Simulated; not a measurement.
Species: Ne3+. Configuration: [He] 2s2 2p3 (the NIST ground configuration).

Method: non-relativistic Kohn-Sham, PBE, spin-polarised, spherical densities, point nucleus; open shells are filled with parallel spins first; computed with a radial shooting solver on a logarithmic mesh with Libxc functionals.

Energy parts (hartree):
total: -124.21057
kinetic: 124.03070
electron-nucleus: -281.13297
Hartree: 43.47712
exchange-correlation: -10.58542

Orbitals (lengths in bohr, moments of r in powers of bohr):
| orbital | occ. | eigenvalue (hartree) | <r> | <r^2> |
|---|---|---|---|---|
| 1s up | 1 | -33.58482 | 0.1583 | 0.03379 |
| 1s down | 1 | -33.45418 | 0.1577 | 0.03352 |
| 2s up | 1 | -3.90045 | 0.7898 | 0.7400 |
| 2s down | 1 | -3.59224 | 0.8101 | 0.7814 |
| 2p up | 3 | -3.07752 | 0.7443 | 0.6884 |
| 2p down | 0 | -2.75350 | 0.7748 | 0.7518 |

The highest occupied level is 2p up at -83.744 eV. The electron density at the nucleus is 630.9 e/bohr^3. The density falls to 0.001 e/bohr^3 at r = 2.16 bohr.

The run behind this took 0.09 s of wall time on one thread (processor not recorded).
